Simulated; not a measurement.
Reactions of CH8Si2Te (`[SiH3]C[SiH2][TeH]`).

Gas-phase electronic energies from the program, PBE0-D4/def2-TZVP geometries. CCSD(T)/CBS is the MP2 limit (def2-TZVPP, def2-QZVPP) plus CCSD(T) − MP2 in def2-TZVPP, frozen cores. DFT in def2-TZVPP. B3LYP here is the variant with VWN-RPA as its local correlation; programs differ in this. def2 core potentials past Kr. For Br, Sb, Se, Te outer-core shells are correlated without core-valence functions, which leaves a few kJ/mol of doubt a bond. Scalar relativity is left out up to krypton. Each species was taken in one conformer, which may not be the lowest.

```json
{"reaction": "`[SiH3]C[SiH2][TeH]` + `C=N[SiH2]Br` → `[SiH3]C[SiH2]Br` + `C=N[SiH2][TeH]`", "B3LYP-D4 (kJ/mol)": "-11", "ωB97X-V (kJ/mol)": "-10", "CCSD(T)/CBS(def2) (kJ/mol)": "-9"}
{"reaction": "`[SiH3]C[SiH2][TeH]` + H₂Se → `[SiH3]C[SiH2][SeH]` + H₂Te", "B3LYP-D4 (kJ/mol)": "-2", "ωB97X-V (kJ/mol)": "-3", "CCSD(T)/CBS(def2) (kJ/mol)": "0"}
{"reaction": "`[SiH3]C[SiH2][TeH]` + `BC#CF` → `B[SiH2]C[SiH3]` + `FC#C[TeH]`", "B3LYP-D4 (kJ/mol)": "182", "ωB97X-V (kJ/mol)": "171", "CCSD(T)/CBS(def2) (kJ/mol)": "177"}
{"reaction": "`[SiH3]C[SiH2][TeH]` + `[CH3][Al]([OH])[F]` → `O[SiH2][TeH]` + `[CH3][Al]([F])[CH2][SiH3]`", "B3LYP-D4 (kJ/mol)": "46", "ωB97X-V (kJ/mol)": "44", "CCSD(T)/CBS(def2) (kJ/mol)": "48"}
{"reaction": "`[SiH3]C[SiH2][TeH]` + `BOCO` → `BOCO[SiH3]` + `C[SiH2][TeH]`", "B3LYP-D4 (kJ/mol)": "-82", "ωB97X-V (kJ/mol)": "-80", "CCSD(T)/CBS(def2) (kJ/mol)": "-78"}
{"reaction": "`[SiH3]C[SiH2][TeH]` + `BCS` → `SC[TeH]` + `B[SiH2]C[SiH3]`", "B3LYP-D4 (kJ/mol)": "127", "ωB97X-V (kJ/mol)": "128", "CCSD(T)/CBS(def2) (kJ/mol)": "127"}
{"reaction": "`[SiH3]C[SiH2][TeH]` + `O[CH2][ZnH]` → `[SiH3]O[CH2][ZnH]` + `C[SiH2][TeH]`", "B3LYP-D4 (kJ/mol)": "-95", "ωB97X-V (kJ/mol)": "-94", "CCSD(T)/CBS(def2) (kJ/mol)": "-92"}
{"reaction": "`[SiH3]C[SiH2][TeH]` + `C[O][Sb]([CH3])[O]C` → `C[O][Sb]([SiH3])[O]C` + `CC[SiH2][TeH]`", "B3LYP-D4 (kJ/mol)": "29", "ωB97X-V (kJ/mol)": "34", "CCSD(T)/CBS(def2) (kJ/mol)": "37"}
{"reaction": "`[SiH3]C[SiH2][TeH]` + `[AlH2][SiH2][SiH3]` → `[SiH3][SiH2][TeH]` + `[AlH2][SiH2]C[SiH3]`", "B3LYP-D4 (kJ/mol)": "7", "ωB97X-V (kJ/mol)": "5", "CCSD(T)/CBS(def2) (kJ/mol)": "6"}
{"reaction": "`[SiH3]C[SiH2][TeH]` + `CNB(F)F` → `FB(F)N[SiH3]` + `CC[SiH2][TeH]`", "B3LYP-D4 (kJ/mol)": "-63", "ωB97X-V (kJ/mol)": "-63", "CCSD(T)/CBS(def2) (kJ/mol)": "-66"}
```

Largest T1 diagnostic: 0.015, for `C[O][Sb]([SiH3])[O]C`.

Wall-clock times of runs on species here (3 to 15 atoms): PBE0-D4/def2-TZVPP single point (28 runs), 0.25 to 11 s each on 2 to 4 threads, plus one NVIDIA H100 GPU for 2 of the runs; CCSD(T)/def2-QZVPP single point (2 runs), 3 to 7.5 s each on 2 threads; PBE0-D4/def2-TZVP relaxation (28 runs), 1.4 s to 5.7 min each on 2 to 4 threads, plus one NVIDIA H100 GPU for 2 of the runs; PBE0-D4/def2-TZVP vibrational analysis (20 runs), 1.5 s to 3.2 min each on 2 to 4 threads, plus one NVIDIA H100 GPU for one of the runs. They ran on various AMD EPYC, Arm Neoverse and Intel Xeon processors (where recorded). Some hosts and some GPUs were shared, and the program was a development build.
